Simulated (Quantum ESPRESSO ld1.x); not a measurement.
Task: The aim is the mendelevium ion Md3+ in [Rn] 5f12. This ld1.x (Quantum ESPRESSO 7.5) run was made with `OMP_NUM_THREADS=1 ld1.x < ld1.in > ld1.out`. Can the result be used? Name any fault.

```
 &input
    zed=101.0,
    iswitch=1,
    rel=1,
    dft='PBESOL',
    config='[Rn] 5f12',
    verbosity='high',
    rmax=6.0,
    prefix='ld1',
    max_out_wfc=37,
    file_charge='ld1.rho',
 /
```

Output (excerpt):

```
     Program LD1 v.7.5 starts

     --------------------------- All-electron run ----------------------------

     scalar relativistic calculation

     atomic number is101.00
     dft =PBESOL   lsd =0 sic =0 latt =0  beta=0.20 tr2=1.0E-14
     Exchange-correlation= PBESOL
                           (   1   4  10   8   0   0   0)
     mesh =1801 r(mesh) =   5.95886 a.u. xmin = -8.00 dx = 0.00800
     1 Ry =  13.60569312 eV, c = 137.03599908

     n l     nl                  e(Ry)          e(Ha)          e(eV)
     1 0     1S 1( 2.00)  -10780.635459492   -5390.317729746-146678.0177327
     2 0     2S 1( 2.00)   -2093.480563521   -1046.740281761 -28483.2541062
     2 1     2P 1( 6.00)   -1670.106386120    -835.053193060 -22722.9549723
     3 0     3S 1( 2.00)    -545.311482206    -272.655741103  -7419.3406833
     3 1     3P 1( 6.00)    -430.424031285    -215.212015643  -5856.2172824
     4 0     4S 1( 2.00)    -147.712557313     -73.856278657  -2009.7317252
     4 1     4P 1( 6.00)    -110.402554409     -55.201277204  -1502.1032753
     3 2     3D 1(10.00)    -345.961799039    -172.980899519  -4707.0500700
     5 0     5S 1( 2.00)     -35.792487259     -17.896243629   -486.9815978
     5 1     5P 1( 6.00)     -23.786969067     -11.893484533   -323.6382015
     4 2     4D 1(10.00)     -78.225011586     -39.112505793  -1064.3055022
     6 0     6S 1( 2.00)      -6.768136379      -3.384068190    -92.0851866
     5 2     5D 1(10.00)     -12.701910200      -6.350955100   -172.8182923
     4 3     4F 1(14.00)     -45.883714251     -22.941857125   -624.2797354
     6 1     6P 1( 6.00)      -3.964187921      -1.982093961    -53.9355243
     5 3     5F 1(12.00)      -2.631676503      -1.315838252    -35.8057829

     final scf error:  6.9E-15 reached in  34 iterations

     Etot =  -71288.033484 Ry,  -35644.016742 Ha, -969923.106923 eV

     Ekin =   88151.878322 Ry,   44075.939161 Ha, 1199367.404660 eV
     Encl = -184279.707317 Ry,  -92139.853659 Ha,-2507253.146557 eV
     Eh   =   25944.538388 Ry,   12972.269194 Ha,  352993.427518 eV
     Exc  =   -1104.742876 Ry,    -552.371438 Ha,  -15030.792544 eV
```

Result: Yes, it can be used (harmless). The line at issue: rmax=6.0. The energy moves by +2e-05 hartree against the default mesh (-35644.017 hartree).

Of two timed runs behind this, the shorter took 0.8 s of wall time and the longer 0.88 s, on one thread of Intel Xeon at 2.6 GHz. The hosts were shared, so the times are rough.
